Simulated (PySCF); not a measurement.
Al(Cl)3(HOMe) (CH₄AlCl₃O), SMILES OC.[Cl][Al]([Cl])[Cl] (of its parts, which are bonded in the computed structure), neutral, multiplicity 1.

The structure is a stationary point at B3LYP-D3(BJ)/def2-SVP. The structure was generated by enumeration; whether it is a known compound was not checked.

Two levels are set side by side: TDDFT-PBE/def2-SVPD (PySCF) and TDDFT-PBE0/def2-SVPD (PySCF). Vertical, same geometry. The lowest singlet is HOMO→LUMO 100 % with PBE and HOMO→LUMO 96 % with the other functional; states are paired by order. Differences are taken from unrounded values.

| quantity | TDDFT-PBE0 | TDDFT-PBE | TDDFT-PBE minus TDDFT-PBE0 |
|---|---|---|---|
| lowest singlet excitation (eV) | 6.85 | 5.68 | -1.16 |
| lowest triplet excitation (TDA) (eV) | 6.73 | 5.63 | -1.10 |
| first bright state (f over 0.05) (eV) | 7.71 | 6.56 | -1.14 |
| its oscillator strength | 0.15 | 0.09 | -0.06 |

Functionals without exact exchange tend to place singlet excitations lower, as here. Differences between two approximate levels are no errors against the true value.

Rough cost on one machine, each run with all the roots and properties that it gave: TDDFT-PBE0 against TDDFT-PBE about 5 times.
